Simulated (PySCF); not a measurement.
Level of theory: delta-SCF UKS SCAN, pcX-2 on the ionised atom, pcseg-1 elsewhere, spin-free X2C (PySCF 2.14.0). Geometries: PBE0-D3(BJ)/def2-SVP; isolated species, one conformer each. Values against the vacuum level. 2p3/2 and 2p1/2 are the ΔSCF energy of one spin-free 2p hole plus the eigenvalues of a spin–orbit and ligand-field matrix of the shell.

(1) Order these sites by rising C 1s binding energy.
A. C2 in `[CH3:1][CH2:2][O:3][SiH:4]1[CH2:5][CH:6]=[CH:7][CH2:8]1`
B. Carbon in `[SiH3]C#C[SiH3]`
C. C2 in `[CH3:1]/[CH:2]=[CH:3]/[CH2:4][AlH2-:5][NH3+:6]`
D. C3 in `[CH2:1]=[C:2]([CH3:3])[Si@H:4]1[CH2:5][CH2:6][CH2:7][O:8]1`

(2) Order these sites by rising Si 1s binding energy.
A. Silicon in `[SiH3]C#C[SiH3]`
B. Si4 in `[OH:1][B:2]([OH:3])[Si@H:4]([SiH3:5])[GeH3:6]`
C. Silicon in `C=C(C)[Si@H]1CCCO1`

(3) Order these sites by rising Si 2p3/2 binding energy.
A. Silicon in `CCO[SiH]1CC=CC1`
B. Si5 in `[OH:1][B:2]([OH:3])[Si@H:4]([SiH3:5])[GeH3:6]`
C. Silicon in `[SiH3]C#C[SiH3]`

Results:

(1) C (289.58 eV), B (290.03 eV), D (290.74 eV), A (292.15 eV).

From the lowest up, the atoms are bonded to: C (double bond), C and H (289.58); C (triple bond) and Si (290.03); C and 3 H (290.74); O, C and 2 H (292.15).

(2) B (1845.29 eV), C (1846.42 eV), A (1847.06 eV).

From the lowest up, the atoms are bonded to: H, B, Ge and Si (1845.29); O, 2 C and H (1846.42); C and 3 H (1847.06).

(3) B (106.12 eV), A (106.63 eV), C (107.23 eV).

From the lowest up, the atoms are bonded to: 3 H and Si (106.12); O, 2 C and H (106.63); C and 3 H (107.23).

1 of these hole states is spin-contaminated (⟨S²⟩ 0.86, against 0.75; counted from 0.85) and less certain.

Cost: 5 timed runs behind this (inputs of 10 to 20 atoms) took 30 s to 5.6 min of wall time each (median 1.8 min), on one thread of Arm Neoverse N1 or Arm Neoverse V1 (where recorded). Some hosts were shared with other jobs, which can slow a run.
